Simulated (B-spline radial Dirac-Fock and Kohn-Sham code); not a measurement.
**Diagram lines of Ds⁷²⁺**

System: darmstadtium as Ds⁷²⁺, configuration [Kr] 4d2 (predicted ground configuration).

Method: Dirac-Fock (average of configuration) total-energy differences with a finite nucleus, the Breit interaction including its frequency dependence, and self-energy and vacuum-polarisation corrections. Computed with a radial atomic solver. A line energy is the difference of two single-hole energies; the list is a selection of electric-dipole transitions between resolved j subshells. Correlation energy is missing from these numbers.

| line | energy (eV) | wavelength (Å) |
| --- | --- | --- |
| Kβ2' (K-N3) | 180686.9 | 0.068618 |
| Kβ2'' (K-N2) | 179858.4 | 0.068934 |
| Kβ1 (K-M3) | 174914.6 | 0.070883 |
| Kβ3 (K-M2) | 172492.2 | 0.071878 |
| Kα1 (K-L3) | 155634.4 | 0.079664 |
| Kα2 (K-L2) | 145959.9 | 0.084944 |
| Lγ3 (L1-N3) | 35790.2 | 0.34642 |
| Lγ2 (L1-N2) | 34961.7 | 0.35463 |
| Lγ5 (L2-N1) | 33664.3 | 0.36830 |
| Lβ3 (L1-M3) | 30017.9 | 0.41303 |
| Lβ1 (L2-M4) | 29665.1 | 0.41795 |
| Lβ4 (L1-M2) | 27595.6 | 0.44929 |
| Lη (L2-M1) | 26049.7 | 0.47595 |
| Lβ6 (L3-N1) | 23989.8 | 0.51682 |
| Lα1 (L3-M5) | 20416.1 | 0.60729 |
| Lα2 (L3-M4) | 19990.6 | 0.62021 |
| Lℓ (L3-M1) | 16375.2 | 0.75715 |
| Mζ1 (M5-N3) | 4636.4 | 2.6741 |
| Mζ2 (M4-N2) | 4233.4 | 2.9287 |
